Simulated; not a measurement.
Values are calculated unless marked as measured or tabulated.
Q: The mean radii <r> (bohr) of the occupied orbitals of an atom or ion are listed with their occupations. Code: a radial shooting solver on a logarithmic mesh with Libxc functionals. Model: scalar-relativistic Kohn-Sham, PBE, spin-polarised, spherical densities, finite nucleus; Fermi nuclear charge, rms radius of each element as measured or else 0.836 A^(1/3) + 0.57 fm.

| orbital | occ. | <r> |
|---|---|---|
| 1s down | 1 | 0.01161 |
| 1s up | 1 | 0.01161 |
| 2s up | 1 | 0.04870 |
| 2s down | 1 | 0.04870 |
| 2p up | 3 | 0.04692 |
| 2p down | 3 | 0.04692 |
| 3s up | 1 | 0.1261 |
| 3s down | 1 | 0.1261 |
| 3p up | 3 | 0.1329 |
| 3p down | 3 | 0.1329 |
| 3d up | 5 | 0.1216 |
| 3d down | 5 | 0.1216 |
| 4s up | 1 | 0.2703 |
| 4s down | 1 | 0.2703 |
| 4p up | 3 | 0.2959 |
| 4p down | 3 | 0.2959 |
| 4d up | 5 | 0.3056 |
| 4d down | 5 | 0.3056 |
| 4f up | 7 | 0.2945 |
| 4f down | 7 | 0.2945 |
| 5s up | 1 | 0.5455 |
| 5s down | 1 | 0.5451 |
| 5p up | 3 | 0.6205 |
| 5p down | 3 | 0.6201 |
| 5d up | 5 | 0.7130 |
| 5d down | 5 | 0.7127 |
| 6s up | 1 | 1.177 |
| 6s down | 1 | 1.180 |
| 6p up | 3 | 1.459 |
| 6p down | 3 | 1.466 |
| 5f up | 7 | 0.9711 |
| 5f down | 5 | 0.9760 |

Name the element and its charge. Open shells, if any, are filled with parallel spins first.

A: Z = 102, nobelium, charge +4: No4+ in [Rn] 5f12. The 1s radius gives Z: for a bare nucleus <r> = (2 gamma + 1)/(2Z) with gamma = sqrt(1 - (Z/c)^2), 0.01145 bohr for Z = 102, and screening makes it slightly larger (0.01161 here). The occupations add up to 98, and the charge is Z minus that.

Timing: the run behind this took 0.4 s on one thread (processor not recorded).
